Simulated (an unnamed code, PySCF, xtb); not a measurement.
Breaking the Si3–H4 bond in CdH4Si (SMILES [SiH3][CdH]) (multiplicity 1 held, fragments rigid). Energies count from the point at 1.487 Å.
Geometry at that point (charge 0, multiplicity 1):
```csv
atom,x (Å),y (Å),z (Å)
Cd,-0.5664,-0.3105,-0.0798
H,-2.0453,-1.1213,-0.2881
Si,1.6349,0.8963,0.2303
H,2.2491,0.5938,1.5500
H,1.4709,2.3720,0.1537
H,2.6257,0.5132,-0.8099
```

```tsv
level	energy at R = 4.758 Å (eV)	cost
GFN2-xTB	3.832	-
R-HF/3-21G	7.109	-
U-HF/LANL2DZ	2.856	-
R-HF/def2-TZVPP	6.865	-
U-HF/def2-TZVPP	3.053	-
R-PBE/def2-TZVPP	4.856	×1
U-PBE/def2-TZVPP	3.726	-
R-r2SCAN/def2-TZVPP	5.218	×2
U-r2SCAN/def2-TZVPP	3.754	-
R-B3LYP/LANL2DZ	5.439	-
U-B3LYP/LANL2DZ	3.774	-
R-B3LYP/def2-TZVPP	5.294	×0.8
U-B3LYP/def2-TZVPP	3.881	-
R-wB97X-V/def2-TZVPP	6.512	×2
U-wB97X-V/def2-TZVPP	3.973	-
R-MP2/def2-TZVPP	5.462	-
U-MP2/def2-TZVPP	3.812	-
R-SCS-MP2/def2-TZVPP	5.165	-
U-SCS-MP2/def2-TZVPP	3.937	-
R-CCSD/def2-TZVPP	4.389	-
U-CCSD/def2-TZVPP	3.879	-
R-CCSD(T)/def2-TZVPP	3.160	×9
U-CCSD(T)/def2-TZVPP	3.889	-
CASSCF(2,2)/def2-TZVPP	3.499	-
SC-NEVPT2 on CASSCF(2,2)/def2-TZVPP	3.726	-
FIC-NEVPT4(SD) on CASSCF(2,2)/def2-TZVPP	3.851	-
FIC-MRCISD on CASSCF(2,2)/def2-TZVPP	3.840	-
FIC-MRCISD+Q on CASSCF(2,2)/def2-TZVPP	3.898	-
```

The rows run from 2.856 (U-HF/LANL2DZ) to 7.109 eV (R-HF/3-21G). In def2-TZVPP the value moves R-HF 6.865, R-MP2 5.462, R-CCSD 4.389, R-CCSD(T) 3.160, a shift of -3.705 from R-HF to R-CCSD(T). At this stretch restricted coupled cluster breaks down: R-CCSD ends too high and R-CCSD(T) too low (U-CCSD(T) gives 3.889, FIC-MRCISD+Q 3.898), which is a failure of the method on a closed-shell reference and not the bond's true energy. The 4 U-functionals in def2-TZVPP without D3 or D4 span 0.247, from U-PBE to U-wB97X-V.

Restricted levels (R-, RO-) in cc, def2 and unpolarised 6-31G sets keep to the state of the molecule at rest. U- levels take the lowest unrestricted solution at each point, which mixes spins at long bonds. Active spaces are followed from a long bond inwards. Curves can end on different states.

Cores are frozen in the correlated methods. Rows in 3-21G, LANL2DZ carry no dispersion term and start afresh at each structure; the Pople sets are all-electron and without relativity. LANL2DZ brings its own core potentials from Na on.

Doubts at one or more of the structures used: a restricted determinant that unrestricted orbitals would lower (R-HF/3-21G, R-HF/def2-TZVPP, R-PBE/def2-TZVPP, R-r2SCAN/def2-TZVPP, R-B3LYP/def2-TZVPP, R-wB97X-V/def2-TZVPP, R-MP2/def2-TZVPP, R-SCS-MP2/def2-TZVPP, R-CCSD/def2-TZVPP, R-CCSD(T)/def2-TZVPP); a spin-contaminated determinant (U-HF/LANL2DZ, U-HF/def2-TZVPP, U-PBE/def2-TZVPP, U-r2SCAN/def2-TZVPP, U-B3LYP/LANL2DZ, U-B3LYP/def2-TZVPP, U-wB97X-V/def2-TZVPP, U-MP2/def2-TZVPP, U-SCS-MP2/def2-TZVPP, U-CCSD/def2-TZVPP, U-CCSD(T)/def2-TZVPP); other coupled-cluster roots lie near (R-CCSD/def2-TZVPP, R-CCSD(T)/def2-TZVPP); T1 above 0.05 (R-CCSD/def2-TZVPP, R-CCSD(T)/def2-TZVPP).

Run with the unnamed code (Gaussian basis) for Hartree–Fock, density functionals and correlated methods; PySCF for 3-21G rows, LANL2DZ rows; xtb for the GFN methods.  In def2 rows elements past Kr take small-core potentials, without spin–orbit coupling. The GFN methods have no spin term and hold the electronic entropy of 300 K.

Costs are rough ratios of core time to R-PBE/def2-TZVPP (about 10 s over the structures, on one shared machine); a dash marks a level with no comparable run of its own.

The unnamed code is an electronic-structure program.
